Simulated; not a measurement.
A geometry optimisation was started from the structure below. ZnH2 (intended: bonds Zn1–H2, Zn1–H3), all coordinates scaled by 1.25.

```xyz
3

Zn     0.0000     0.0000     0.0000
H      0.3080    -1.8475     0.0996
H     -0.3080     1.8475    -0.0996
```
Charge 0, spin multiplicity 3.

The numbers are results of PBE-D3(BJ)/def2-TZVP, unrestricted, not measurements.

After 5 energy evaluations the energy has fallen by 0.405 eV and it ends as a complex of Zn + H + H (closest contact Zn1···H2 2.3 Å). The end point (D∞h): saddle of order 3, 884i, 213i, 213i cm⁻¹. The lowest imaginary mode moves mainly H2, H3. The symmetry of the start probably held the run here.
Displaced along the imaginary mode, the structure relaxes by a further 0.80 eV and now it ends as separated HZn + H (closest contact Zn1···H2 5.0 Å). Newly counted as bonds: Zn1–H3 (2.34 → 1.63 Å). The end point (C∞v): no bound minimum reached, the pieces drift apart (imaginary modes left, in cm⁻¹: 15i, 15i; the symmetry of the start may hold them in an orientation that does not bind).

Final geometry:
```xyz
3

Zn    -0.1656     0.9936    -0.0536
H      0.6636    -3.9803     0.2146
H     -0.4332     2.5988    -0.1401
```

Another start of this set ends 0.388 eV lower at this level (the intended structure, bonds Zn1–H2, Zn1–H3; C2v). At the end point <S²> = 2.00. The multiplicity was held at 3; other spin states were not compared, and one may lie lower. Which piece holds the spin is not read from the run. At the end point: Distances between the pieces and their soft modes are only loosely converged. Bonds are judged by distance (1.2 times the sum of covalent radii, 1.32 for bridging hydrogen, 1.5 where pieces are held stiffly; atoms across a flat four-ring of two O, N, S or halogen bridges, and doubly bridged s-block atoms, are not joined).
